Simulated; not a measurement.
The numbers below are computed, except where a source is named.
No3+, 99 electrons, occupied as [Hg] 5f13 6p5 6d1 (not the ground configuration). Code: a radial shooting solver on a logarithmic mesh with Libxc functionals. Model: scalar-relativistic Kohn-Sham, OLYP, spin-polarised, spherical densities, point nucleus; open shells are filled with parallel spins first (spin-orbit coupling, left out, can overturn this in heavy ions).

Radial electron density D(r) = 4 pi r^2 rho(r):

| r (bohr) | D(r) (e/bohr) | spin D(r) |
|---|---|---|
| 0.002665 | 103.2 | -0.0000918 |
| 0.003103 | 115.2 | 0.0000242 |
| 0.003612 | 126.8 | 0.000226 |
| 0.004205 | 137.1 | 0.000556 |
| 0.004895 | 145.5 | 0.00108 |
| 0.005699 | 151.1 | 0.00187 |
| 0.006634 | 153.4 | 0.00304 |
| 0.007785 | 152.0 | 0.00483 |
| 0.009063 | 147.4 | 0.00721 |
| 0.01055 | 141.0 | 0.0104 |
| 0.01228 | 134.9 | 0.0145 |
| 0.0143 | 131.8 | 0.0193 |
| 0.01665 | 134.5 | 0.0247 |
| 0.01938 | 144.6 | 0.0298 |
| 0.02274 | 162.6 | 0.0338 |
| 0.02648 | 182.9 | 0.0348 |
| 0.03082 | 200.0 | 0.0321 |
| 0.03588 | 207.2 | 0.0259 |
| 0.04177 | 201.4 | 0.0190 |
| 0.04863 | 185.5 | 0.0167 |
| 0.05661 | 169.3 | 0.0261 |
| 0.06644 | 164.5 | 0.0531 |
| 0.07734 | 176.3 | 0.0913 |
| 0.09004 | 195.2 | 0.129 |
| 0.1048 | 203.3 | 0.155 |
| 0.122 | 188.8 | 0.175 |
| 0.1421 | 158.7 | 0.218 |
| 0.1654 | 135.4 | 0.309 |
| 0.1941 | 135.5 | 0.423 |
| 0.2259 | 149.4 | 0.443 |
| 0.263 | 151.1 | 0.303 |
| 0.3062 | 127.3 | 0.0826 |
| 0.3565 | 90.69 | 0.00646 |
| 0.415 | 63.96 | 0.232 |
| 0.4831 | 55.57 | 0.654 |
| 0.5669 | 55.89 | 1.01 |
| 0.66 | 52.53 | 1.11 |
| 0.7684 | 43.38 | 1.14 |
| 0.8945 | 32.83 | 1.30 |
| 1.041 | 24.26 | 1.57 |
| 1.212 | 17.80 | 1.80 |
| 1.411 | 12.51 | 1.81 |
| 1.656 | 7.806 | 1.55 |
| 1.928 | 4.385 | 1.16 |
| 2.245 | 2.162 | 0.756 |
| 2.613 | 0.9544 | 0.437 |
| 3.042 | 0.3875 | 0.230 |
| 3.541 | 0.1462 | 0.109 |
| 4.123 | 0.04990 | 0.0434 |
| 4.838 | 0.01329 | 0.0126 |
| 5.632 | 0.002854 | 0.00280 |
| 6.557 | 0.0004285 | 0.000425 |

D(r) has 5 maxima, at r = 0.00680, 0.0362, 0.103, 0.247, 0.562 bohr, and minima at 0.0145, 0.0638, 0.179, 0.499 bohr, inside which lie 1.81, 10.65, 30.36, 63.34 electrons.

Run time: the calculation behind this took 0.45 s of wall time on one thread (processor not recorded).
